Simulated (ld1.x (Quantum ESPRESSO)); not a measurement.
neptunium: TM pseudisation with LDA (PZ), scalar-relativistic reference atom.

ld1.x (Quantum ESPRESSO) 7.5 was run on this input:

```
&input
   title='Np', zed=93., rel=1, dft='PZ', iswitch=3,
   config='[Rn] 5f4 6d1 7s1 7p1',
   nld=4, rlderiv=2.85, eminld=-6.0, emaxld=5.0, deld=0.02
 /
 &inputp
   pseudotype=2, tm=.true., lloc=0,
   nlcc=.true., new_core_ps=.true., rcore=0.70,
   file_pseudopw='Np.UPF', file_wfcaegen='ae.wfc', file_wfcncgen='nc.wfc', file_beta='beta', file_chi='chi'
 /
4
6P  2  1   6.00   0.00  1.80  1.80  0.0
6D  3  2   1.00   0.00  2.60  2.60  0.0
5F  4  3   4.00   0.00  1.30  1.30  0.0
6S  1  0   2.00   0.00  2.40  2.40  0.0
 &test
   configts(1)='5f4 6s2 6p6 6d1 7s1 7p1'
 /
```

Command:

```bash
ld1.x < Np.in > Np.out
```

Resulting log (shortened: banner, matrices, multipoles, cross overlaps and the repeated all-electron block are left out):

```
Program LD1 v.7.5
     --------------------------- All-electron run ----------------------------

     Np
     scalar relativistic calculation

     atomic number is 93.00
     dft =PZ   lsd =0 sic =0 latt =0  beta=0.20 tr2=1.0E-14
     Exchange-correlation= PZ
                           (   1   1   0   0   0   0   0)
     mesh =1293 r(mesh) = 101.23054 a.u. xmin = -7.00 dx = 0.01250
     1 Ry =  13.60569312 eV, c = 137.03599908

     n l     nl                  e(Ry)          e(Ha)          e(eV)
     1 0     1S 1( 2.00)     -8756.8810     -4378.4405   -119143.4358
     2 0     2S 1( 2.00)     -1644.3368      -822.1684    -22372.3424
     2 1     2P 1( 6.00)     -1360.3958      -680.1979    -18509.1273
     3 0     3S 1( 2.00)      -416.7696      -208.3848     -5670.4390
     3 1     3P 1( 6.00)      -338.2215      -169.1108     -4601.7379
     4 0     4S 1( 2.00)      -106.9836       -53.4918     -1455.5860
     4 1     4P 1( 6.00)       -81.3490       -40.6745     -1106.8090
     3 2     3D 1(10.00)      -271.3889      -135.6944     -3692.4337
     5 0     5S 1( 2.00)       -24.0743       -12.0372      -327.5477
     5 1     5P 1( 6.00)       -16.0779        -8.0390      -218.7514
     4 2     4D 1(10.00)       -56.0197       -28.0099      -762.1873
     6 0     6S 1( 2.00)        -3.7955        -1.8977       -51.6398
     5 2     5D 1(10.00)        -7.7993        -3.8997      -106.1150
     4 3     4F 1(14.00)       -29.2947       -14.6474      -398.5754
     6 1     6P 1( 6.00)        -1.8790        -0.9395       -25.5656
     5 3     5F 1( 4.00)        -0.4293        -0.2147        -5.8411
     6 2     6D 1( 1.00)        -0.2607        -0.1304        -3.5475
     7 0     7S 1( 1.00)        -0.3963        -0.1981        -5.3918
     7 1     7P 1( 1.00)        -0.1387        -0.0694        -1.8878

     final scf error:  3.9E-15 reached in  31 iterations

     Etot =  -57505.868920 Ry,  -28752.934460 Ha, -782407.205297 eV

     Ekin =   68025.838063 Ry,   34012.919032 Ha,  925538.677120 eV
     Encl = -145952.124132 Ry,  -72976.062066 Ha,-1985779.811596 eV
     Eh   =   21354.379568 Ry,   10677.189784 Ha,  290541.135238 eV
     Exc  =    -933.962419 Ry,    -466.981209 Ha,  -12707.206058 eV

     normalization and overlap integrals

     s(1S/1S) =  1.000000  <r> =   0.0134  <r2> =    0.0003  r(max) =   0.0080
     s(2S/2S) =  1.000000  <r> =   0.0564  <r2> =    0.0038  r(max) =   0.0476
     s(2P/2P) =  1.000000  <r> =   0.0527  <r2> =    0.0034  r(max) =   0.0410
     s(3S/3S) =  1.000000  <r> =   0.1455  <r2> =    0.0243  r(max) =   0.1343
     s(3P/3P) =  1.000000  <r> =   0.1500  <r2> =    0.0261  r(max) =   0.1377
     s(4S/4S) =  1.000000  <r> =   0.3147  <r2> =    0.1117  r(max) =   0.2989
     s(4P/4P) =  1.000000  <r> =   0.3397  <r2> =    0.1310  r(max) =   0.3222
     s(3D/3D) =  1.000000  <r> =   0.1365  <r2> =    0.0218  r(max) =   0.1127
     s(5S/5S) =  1.000000  <r> =   0.6521  <r2> =    0.4753  r(max) =   0.6172
     s(5P/5P) =  1.000000  <r> =   0.7353  <r2> =    0.6067  r(max) =   0.6907
     s(4D/4D) =  1.000000  <r> =   0.3522  <r2> =    0.1427  r(max) =   0.3222
     s(6S/6S) =  1.000000  <r> =   1.4339  <r2> =    2.2968  r(max) =   1.3066
     s(5D/5D) =  1.000000  <r> =   0.8617  <r2> =    0.8431  r(max) =   0.7826
     s(4F/4F) =  1.000000  <r> =   0.3474  <r2> =    0.1411  r(max) =   0.2808
     s(6P/6P) =  1.000000  <r> =   1.7779  <r2> =    3.5598  r(max) =   1.5760
     s(5F/5F) =  1.000000  <r> =   1.4025  <r2> =    2.4595  r(max) =   1.0176
     s(6D/6D) =  1.000000  <r> =   3.0812  <r2> =   11.3043  r(max) =   2.3219
     s(7S/7S) =  1.000000  <r> =   3.8680  <r2> =   16.8973  r(max) =   3.3364
     s(7P/7P) =  1.000000  <r> =   5.6850  <r2> =   36.8340  r(max) =   4.7346

     ------------------------ End of All-electron run ------------------------

     --------------------- Generating NC pseudopotential ---------------------

      Generating local pot.: lloc=0, matching radius rcloc =   2.4000

      Computing core charge for nlcc:

       r > 0.71 : true rho core
      Core charge pseudized with two Bessel functions
      Integrated core pseudo-charge :  30.14

      Wfc   6P  rcut= 1.808  Using Troullier-Martins method

      Wfc   6D  rcut= 2.631  Using Troullier-Martins method

      Wfc   5F  rcut= 1.307  Using Troullier-Martins method

     ------------------- End of pseudopotential generation -------------------

     Computing logarithmic derivative in   2.85385

       Warning: n=4, l=3 expected 0 nodes, found 1
       Setting wfc to zero for this iteration
       (This warning will only be printed once per wavefunction)

     Computing logarithmic derivative in   2.85385
     Computing the partial wave expansion
       no projector for channel:   0
     R is outside the sphere for l=    1 j= 0.00
     R is outside the sphere for l=    2 j= 0.00
     R is outside the sphere for l=    3 j= 0.00

     ---------------------- Testing the pseudopotential ----------------------

     Np
     scalar relativistic calculation

     atomic number is 93.00   valence charge is 15.00
     dft =PZ   lsd =0 sic =0 latt =0  beta=0.20 tr2=1.0E-14
     mesh =1293 r(mesh) = 101.23054 xmin = -7.00 dx = 0.01250

     n l     nl             e AE (Ry)        e PS (Ry)    De AE-PS (Ry)
     4 3     5F   1( 4.00)       -0.42931       -0.65178        0.22246  !
     1 0     6S   1( 2.00)       -3.79546       -4.02056        0.22510  !
     2 1     6P   1( 6.00)       -1.87904       -2.09613        0.21709  !
     3 2     6D   1( 1.00)       -0.26074       -0.43675        0.17601  !
     2 0     7S   1( 1.00)       -0.39629       -0.12514       -0.27114  !
     3 1     7P   1( 1.00)       -0.13875       -0.24452        0.10577  !

     eps = 8.1E-15  iter = 18

     Etot =  -57505.868920 Ry,  -28752.934460 Ha, -782407.205297 eV
     Etotps =  -207.210460 Ry,    -103.605230 Ha,   -2819.241930 eV

     Ekin =      64.826491 Ry,      32.413246 Ha,     882.009349 eV
     Encl =    -242.010264 Ry,    -121.005132 Ha,   -3292.717379 eV
     Ehrt =     102.151865 Ry,      51.075933 Ha,    1389.846933 eV
     Ecxc =    -103.701222 Ry,     -51.850611 Ha,   -1410.926997 eV
     (Ecc =     -83.524665 Ry,     -41.762332 Ha,   -1136.410958 eV)
     Epseu=     -28.477332 Ry,     -14.238666 Ha,    -387.453837 eV

     ---------------------- End of pseudopotential test ----------------------
```

An occupied level of the Bessel-basis test differs from the generator's by 0.12 Ry, so cutoffs and ghosts were not judged. The potential misses its own reference levels by up to 3.7 eV, so it is not fit for use. ld1.x takes every shell without a wave as core, so the model core holds the 7p, 7s electrons as well and exchange and correlation see them twice. This cancels in the reference configuration, but the file is broken for other ones, and its errors say nothing about a proper core correction.

Generation and configuration tests took about 3 s on one core of a shared server CPU.

Transferability test of the new file with ld1.x, input:

```
&input
   title='Np', zed=93., rel=1, dft='PZ', iswitch=2,
   config='[Rn] 5f4 6d1 7s1 7p1'
 /
 &test
   file_pseudo='Np.UPF', nconf=10,
   configts(1)='5f4 6s2 6p6 6d1 7s1 7p1',
   configts(2)='5f4 6s2 6p6 6d1 7s2 7p0',
   configts(3)='5f4 6s2 6p6 6d1 7s1 7p0',
   configts(4)='5f4 6s2 6p6 6d1 7s0 7p0',
   configts(5)='5f5 6s2 6p6 6d0 7s2 7p0',
   configts(6)='5f3 6s2 6p6 6d2 7s1 7p0',
   configts(7)='5f4 6s1 6p6 6d1 7s2 7p0',
   configts(8)='5f4 6s2 6p6 6d0 7s2 7p0',
   configts(9)='5f4 6s2 6p6 6d1 7s1 7p1', lsdts(9)=1,
   configts(10)='5f4 6s2 6p6 6d1 7s2 7p0', lsdts(10)=1
 /
```

```bash
ld1.x < Np.test.in > Np.test.out
```

Pseudopotential blocks of its output, shortened (energy terms left out; the distinct warnings before each block abridged to one line each):

```
     Warning: n=4, l=3 expected 0 nodes, found 1
     ---------------------- Testing the pseudopotential ----------------------

     n l     nl             e AE (Ry)        e PS (Ry)    De AE-PS (Ry)
     4 3     5F   1( 4.00)       -0.42931       -0.65178        0.22246  !
     1 0     6S   1( 2.00)       -3.79546       -4.02056        0.22510  !
     2 1     6P   1( 6.00)       -1.87904       -2.09613        0.21709  !
     3 2     6D   1( 1.00)       -0.26074       -0.43675        0.17601  !
     2 0     7S   1( 1.00)       -0.39629       -0.12514       -0.27114  !
     3 1     7P   1( 1.00)       -0.13875       -0.24452        0.10577  !

     eps = 8.1E-15  iter = 18

     Etot =  -57505.868920 Ry,  -28752.934460 Ha, -782407.205296 eV
     Etotps =  -207.210460 Ry,    -103.605230 Ha,   -2819.241930 eV

     ---------------------- End of pseudopotential test ----------------------

          BEWARE! Errors in PS-KS equations
     Warning: n=2, l=0 expected 1 nodes, found 0
     ---------------------- Testing the pseudopotential ----------------------

     n l     nl             e AE (Ry)        e PS (Ry)    De AE-PS (Ry)
     4 3     5F   1( 4.00)       -0.32409       -1.00114        0.67705  !
     1 0     6S   1( 2.00)       -3.68822       -4.37119        0.68297  !
     2 1     6P   1( 6.00)       -1.77320       -2.44572        0.67251  !
     3 2     6D   1( 1.00)       -0.17785       -0.76515        0.58730  !
     2 0     7S   1( 2.00)       -0.32921       -0.00000       -0.32921  !
     3 1     7P   1( 0.00)       -0.08909       -0.05192       -0.03717  !

     eps = 3.6E-15  iter = 44

     Etot =  -57506.117056 Ry,  -28753.058528 Ha, -782410.581360 eV
     Etotps =  -206.528899 Ry,    -103.264449 Ha,   -2809.968819 eV
     dEtot_ae =      -0.248136 Ry
     dEtot_ps =       0.681561 Ry,   Delta E=      -0.929697 Ry

     ---------------------- End of pseudopotential test ----------------------

          ---------------------- Testing the pseudopotential ----------------------

     n l     nl             e AE (Ry)        e PS (Ry)    De AE-PS (Ry)
     4 3     5F   1( 4.00)       -0.78111       -1.03251        0.25139  !
     1 0     6S   1( 2.00)       -4.14773       -4.40226        0.25453  !
     2 1     6P   1( 6.00)       -2.23141       -2.47722        0.24581  !
     3 2     6D   1( 1.00)       -0.59764       -0.80011        0.20247  !
     2 0     7S   1( 1.00)       -0.71533       -0.38334       -0.33199  !
     3 1     7P   1( 0.00)       -0.40640       -0.20830       -0.19809  !

     eps = 5.7E-15  iter = 20

     Etot =  -57505.599032 Ry,  -28752.799516 Ha, -782403.533288 eV
     Etotps =  -206.814778 Ry,    -103.407389 Ha,   -2813.858398 eV
     dEtot_ae =       0.269888 Ry
     dEtot_ps =       0.395682 Ry,   Delta E=      -0.125795 Ry

     ---------------------- End of pseudopotential test ----------------------

          ---------------------- Testing the pseudopotential ----------------------

     n l     nl             e AE (Ry)        e PS (Ry)    De AE-PS (Ry)
     4 3     5F   1( 4.00)       -1.30428       -1.39839        0.09411  !
     1 0     6S   1( 2.00)       -4.67481       -4.76835        0.09354  !
     2 1     6P   1( 6.00)       -2.75414       -2.83537        0.08123  !
     3 2     6D   1( 1.00)       -1.06971       -1.14172        0.07200  !
     2 0     7S   1( 0.00)       -1.13389       -0.63975       -0.49414  !
     3 1     7P   1( 0.00)       -0.75520       -0.85709        0.10189  !

     eps = 2.0E-15  iter = 12

     Etot =  -57504.676126 Ry,  -28752.338063 Ha, -782390.976508 eV
     Etotps =  -206.305353 Ry,    -103.152677 Ha,   -2806.927323 eV
     dEtot_ae =       1.192794 Ry
     dEtot_ps =       0.905107 Ry,   Delta E=       0.287687 Ry

     ---------------------- End of pseudopotential test ----------------------

          BEWARE! Errors in PS-KS equations
     ---------------------- Testing the pseudopotential ----------------------

     n l     nl             e AE (Ry)        e PS (Ry)    De AE-PS (Ry)
     4 3     5F   1( 5.00)       -0.11353       -0.76255        0.64902  !
     1 0     6S   1( 2.00)       -3.48553       -4.13703        0.65150  !
     2 1     6P   1( 6.00)       -1.61796       -2.27830        0.66034  !
     3 2     6D   1( 0.00)       -0.11937       -0.15518        0.03581  !
     2 0     7S   1( 2.00)       -0.29524       -0.00000       -0.29524  !
     3 1     7P   1( 0.00)       -0.07780       -0.04858       -0.02922  !

     eps = 5.8E-15  iter = 46

     Etot =  -57506.187433 Ry,  -28753.093716 Ha, -782411.538885 eV
     Etotps =  -206.708125 Ry,    -103.354063 Ha,   -2812.407318 eV
     dEtot_ae =      -0.318513 Ry
     dEtot_ps =       0.502335 Ry,   Delta E=      -0.820848 Ry

     ---------------------- End of pseudopotential test ----------------------

          ---------------------- Testing the pseudopotential ----------------------

     n l     nl             e AE (Ry)        e PS (Ry)    De AE-PS (Ry)
     4 3     5F   1( 3.00)       -1.02927       -1.00211       -0.02716  !
     1 0     6S   1( 2.00)       -4.37149       -4.35916       -0.01233  !
     2 1     6P   1( 6.00)       -2.39937       -2.37974       -0.01963  !
     3 2     6D   1( 2.00)       -0.67262       -0.66883       -0.00379
     2 0     7S   1( 1.00)       -0.75627       -0.98718        0.23091  !
     3 1     7P   1( 0.00)       -0.42663       -0.46180        0.03518  !

     eps = 9.3E-16  iter = 19

     Etot =  -57505.326869 Ry,  -28752.663434 Ha, -782399.830314 eV
     Etotps =  -207.222508 Ry,    -103.611254 Ha,   -2819.405858 eV
     dEtot_ae =       0.542051 Ry
     dEtot_ps =      -0.012049 Ry,   Delta E=       0.554100 Ry

     ---------------------- End of pseudopotential test ----------------------

          ---------------------- Testing the pseudopotential ----------------------

     n l     nl             e AE (Ry)        e PS (Ry)    De AE-PS (Ry)
     4 3     5F   1( 4.00)       -1.10754       -0.98451       -0.12302  !
     1 0     6S   1( 1.00)       -4.46766       -4.35100       -0.11666  !
     2 1     6P   1( 6.00)       -2.49678       -2.40022       -0.09656  !
     3 2     6D   1( 1.00)       -0.74366       -0.68893       -0.05473  !
     2 0     7S   1( 2.00)       -0.80262       -0.98583        0.18322  !
     3 1     7P   1( 0.00)       -0.45521       -0.46528        0.01007  !

     eps = 5.7E-15  iter = 17

     Etot =  -57502.054483 Ry,  -28751.027241 Ha, -782355.307235 eV
     Etotps =  -204.168376 Ry,    -102.084188 Ha,   -2777.852276 eV
     dEtot_ae =       3.814437 Ry
     dEtot_ps =       3.042083 Ry,   Delta E=       0.772354 Ry

     ---------------------- End of pseudopotential test ----------------------

          ---------------------- Testing the pseudopotential ----------------------

     n l     nl             e AE (Ry)        e PS (Ry)    De AE-PS (Ry)
     4 3     5F   1( 4.00)       -0.87659       -1.29178        0.41519  !
     1 0     6S   1( 2.00)       -4.24744       -4.66898        0.42154  !
     2 1     6P   1( 6.00)       -2.32351       -2.74252        0.41901  !
     3 2     6D   1( 0.00)       -0.65949       -0.85734        0.19785  !
     2 0     7S   1( 2.00)       -0.75881       -0.45103       -0.30778  !
     3 1     7P   1( 0.00)       -0.43438       -0.23867       -0.19571  !

     eps = 6.2E-15  iter = 16

     Etot =  -57505.707610 Ry,  -28752.853805 Ha, -782405.010568 eV
     Etotps =  -206.329109 Ry,    -103.164554 Ha,   -2807.250539 eV
     dEtot_ae =       0.161310 Ry
     dEtot_ps =       0.881351 Ry,   Delta E=      -0.720041 Ry

     ---------------------- End of pseudopotential test ----------------------

          ---------------------- Testing the pseudopotential ----------------------

     n l     nl             e AE (Ry)        e PS (Ry)    De AE-PS (Ry)
     4 3     5F   1( 4.00)       -0.47442       -0.44621       -0.02821  !
     1 0     6S   1( 1.00)       -3.84153       -3.81224       -0.02929  !
     2 1     6P   1( 3.00)       -1.91772       -1.90211       -0.01561  !
     3 2     6D   1( 1.00)       -0.29058       -0.27987       -0.01071  !
     2 0     7S   1( 1.00)       -0.42472       -0.57424        0.14953  !
     3 1     7P   1( 1.00)       -0.15668       -0.15636       -0.00032
     4 3     5F   2( 0.00)       -0.31491       -0.28145       -0.03345  !
     1 0     6S   2( 1.00)       -3.68040       -3.64769       -0.03271  !
     2 1     6P   2( 3.00)       -1.77594       -1.74966       -0.02627  !
     3 2     6D   2( 0.00)       -0.17063       -0.17817        0.00754  !
     2 0     7S   2( 0.00)       -0.30684       -0.09205       -0.21478  !
     3 1     7P   2( 0.00)       -0.07396       -0.09615        0.02219  !

     eps = 1.3E-15  iter = 20

     Etot =  -57506.097980 Ry,  -28753.048990 Ha, -782410.321816 eV
     Etotps =  -207.982221 Ry,    -103.991111 Ha,   -2829.742276 eV
     dEtot_ae =      -0.229060 Ry
     dEtot_ps =      -0.771761 Ry,   Delta E=       0.542701 Ry

     ---------------------- End of pseudopotential test ----------------------

          BEWARE! Errors in PS-KS equations
     Warning: n=3, l=2 expected 0 nodes, found 1
     ---------------------- Testing the pseudopotential ----------------------

     n l     nl             e AE (Ry)        e PS (Ry)    De AE-PS (Ry)
     4 3     5F   1( 4.00)       -0.37719       -1.45835        1.08115  !
     1 0     6S   1( 1.00)       -3.74363       -4.82838        1.08475  !
     2 1     6P   1( 3.00)       -1.81978       -2.89125        1.07147  !
     3 2     6D   1( 1.00)       -0.20205       -1.17540        0.97335  !
     2 0     7S   1( 1.00)       -0.34476       -0.00000       -0.34476  !
     3 1     7P   1( 0.00)       -0.09519       -0.04922       -0.04598  !
     4 3     5F   2( 0.00)       -0.22713       -0.22713        0.00000
     1 0     6S   2( 1.00)       -3.58840       -4.66717        1.07877  !
     2 1     6P   2( 3.00)       -1.68989       -2.74576        1.05587  !
     3 2     6D   2( 0.00)       -0.13717       -0.13717        0.00000
     2 0     7S   2( 1.00)       -0.30288       -0.00000       -0.30288  !
     3 1     7P   2( 0.00)       -0.07860       -0.04426       -0.03433  !

     eps = 4.1E-15  iter = 46

     Etot =  -57506.283382 Ry,  -28753.141691 Ha, -782412.844343 eV
     Etotps =  -206.487427 Ry,    -103.243713 Ha,   -2809.404561 eV
     dEtot_ae =      -0.414462 Ry
     dEtot_ps =       0.723033 Ry,   Delta E=      -1.137496 Ry

     ---------------------- End of pseudopotential test ----------------------
```
